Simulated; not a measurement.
Molecular dynamics of H3OSe, charge -1

The input (input.yaml):

```yaml
crystal:
  periodic: [false, false, false]
  atoms:
    - { symbol: O, position_ang: [0.271753, 0.331789, -1.590075] }
    - { symbol: H, position_ang: [-0.26401, -0.407475, -1.932502] }
    - { symbol: Se, position_ang: [0.409542, -0.257284, 0.616153] }
    - { symbol: H, position_ang: [0.242666, -0.423446, 2.196742] }
    - { symbol: H, position_ang: [-0.659952, 0.756416, 0.709683] }
total_charge: -1
basis:
  gaussian: { orbitals: def2-SVPD }
hamiltonian:
  xc: lda
md:
  timestep: 0.5
  n_steps: 150
  ensemble: nvt_langevin
  temperature: 100.0
  initial_velocities: maxwell_boltzmann
  seed: 538401
  friction: 0.005
scf:
  lower_state_search: "off"
```

Run as:

```bash
$ dft run input.yaml --threads 1 --pin off --max-ram 2048MiB --backend cpu --events-out ev --progress --plain --runs-dir out
```

It starts from a relaxed structure.

Output, in part (one step line in 6, the closing report, with atoms numbered from 0):

```
md step     0: t =     0.00 fs  T =    80.0 K  F+E_penalty+E_count = -67327.74154214 eV  E_kin = 0.051704 eV  (15 SCF iters)
md step     6: t =     3.00 fs  T =    61.4 K  F+E_penalty+E_count = -67327.73232080 eV  E_kin = 0.039655 eV  (22 SCF iters)
md step    12: t =     6.00 fs  T =    62.4 K  F+E_penalty+E_count = -67327.73167868 eV  E_kin = 0.040354 eV  (22 SCF iters)
md step    18: t =     9.00 fs  T =    65.0 K  F+E_penalty+E_count = -67327.72870155 eV  E_kin = 0.042027 eV  (22 SCF iters)
md step    24: t =    12.00 fs  T =    42.6 K  F+E_penalty+E_count = -67327.72127686 eV  E_kin = 0.027527 eV  (22 SCF iters)
md step    30: t =    15.00 fs  T =    44.9 K  F+E_penalty+E_count = -67327.72447121 eV  E_kin = 0.029025 eV  (22 SCF iters)
md step    36: t =    18.00 fs  T =    56.0 K  F+E_penalty+E_count = -67327.73355558 eV  E_kin = 0.036220 eV  (22 SCF iters)
md step    42: t =    21.00 fs  T =    50.1 K  F+E_penalty+E_count = -67327.72956846 eV  E_kin = 0.032376 eV  (22 SCF iters)
md step    48: t =    24.00 fs  T =    56.9 K  F+E_penalty+E_count = -67327.72999643 eV  E_kin = 0.036755 eV  (22 SCF iters)
md step    54: t =    27.00 fs  T =    55.8 K  F+E_penalty+E_count = -67327.73334445 eV  E_kin = 0.036058 eV  (22 SCF iters)
md step    60: t =    30.00 fs  T =    54.7 K  F+E_penalty+E_count = -67327.72699931 eV  E_kin = 0.035323 eV  (22 SCF iters)
md step    66: t =    33.00 fs  T =    65.1 K  F+E_penalty+E_count = -67327.73044635 eV  E_kin = 0.042102 eV  (22 SCF iters)
md step    72: t =    36.00 fs  T =    63.7 K  F+E_penalty+E_count = -67327.72935758 eV  E_kin = 0.041175 eV  (22 SCF iters)
md step    78: t =    39.00 fs  T =    69.9 K  F+E_penalty+E_count = -67327.72592956 eV  E_kin = 0.045181 eV  (22 SCF iters)
md step    84: t =    42.00 fs  T =    65.5 K  F+E_penalty+E_count = -67327.71510689 eV  E_kin = 0.042335 eV  (22 SCF iters)
md step    90: t =    45.00 fs  T =    76.6 K  F+E_penalty+E_count = -67327.72070720 eV  E_kin = 0.049507 eV  (22 SCF iters)
md step    96: t =    48.00 fs  T =    73.1 K  F+E_penalty+E_count = -67327.72507399 eV  E_kin = 0.047263 eV  (22 SCF iters)
md step   102: t =    51.00 fs  T =    85.4 K  F+E_penalty+E_count = -67327.72505617 eV  E_kin = 0.055184 eV  (22 SCF iters)
md step   108: t =    54.00 fs  T =   110.3 K  F+E_penalty+E_count = -67327.73385226 eV  E_kin = 0.071283 eV  (22 SCF iters)
md step   114: t =    57.00 fs  T =    86.6 K  F+E_penalty+E_count = -67327.72167264 eV  E_kin = 0.055973 eV  (22 SCF iters)
md step   120: t =    60.00 fs  T =    93.5 K  F+E_penalty+E_count = -67327.72654993 eV  E_kin = 0.060459 eV  (22 SCF iters)
md step   126: t =    63.00 fs  T =    84.5 K  F+E_penalty+E_count = -67327.71935502 eV  E_kin = 0.054602 eV  (22 SCF iters)
md step   132: t =    66.00 fs  T =    91.7 K  F+E_penalty+E_count = -67327.72821968 eV  E_kin = 0.059247 eV  (22 SCF iters)
md step   138: t =    69.00 fs  T =    73.9 K  F+E_penalty+E_count = -67327.72267876 eV  E_kin = 0.047781 eV  (22 SCF iters)
md step   144: t =    72.00 fs  T =    74.8 K  F+E_penalty+E_count = -67327.71730338 eV  E_kin = 0.048344 eV  (22 SCF iters)
md step   150: t =    75.00 fs  T =    77.3 K  F+E_penalty+E_count = -67327.72046102 eV  E_kin = 0.049987 eV  (22 SCF iters)
Total energy: -67327.72050406 eV, -2474.2480921563 hartree
Atom 0 at     0.513790     0.176608    -1.609646 Å, force    -0.419659    -0.321261    -0.051544 eV/Å
Atom 1 at    -0.306693    -0.323333    -1.830380 Å, force     0.442723     0.281247     0.014886 eV/Å
Atom 2 at     0.321879    -0.210688     0.626319 Å, force    -0.266624     0.368916     0.269976 eV/Å
Atom 3 at    -0.059377    -0.127315     2.194852 Å, force     0.155937    -0.149873    -0.106619 eV/Å
Atom 4 at    -0.249499     1.163359     0.609162 Å, force     0.087622    -0.179029    -0.126699 eV/Å
Dipole moment:    -0.239795    -0.189247     0.576831 e Å
```

All steps were run. The mean temperature of the second half is 19 % below the set value. A run of 0.075 ps of so small a system gives no equilibrium averages. Limits of this set-up: the dipole of an ion depends on the origin.

The same pairs are bonded in the first frame and the last. Pairs count as bonded within 1.25 times the sum of covalent radii (0.12 Å more for H–H).

Last frame:

```xyz
5
Properties=species:S:1:pos:R:3
O 0.514 0.177 -1.610
H -0.307 -0.323 -1.830
Se 0.322 -0.211 0.626
H -0.059 -0.127 2.195
H -0.249 1.163 0.609
```

The run took 2.1 min on 1 thread of Arm Neoverse V1 (shared host), peak memory 0.25 GiB.
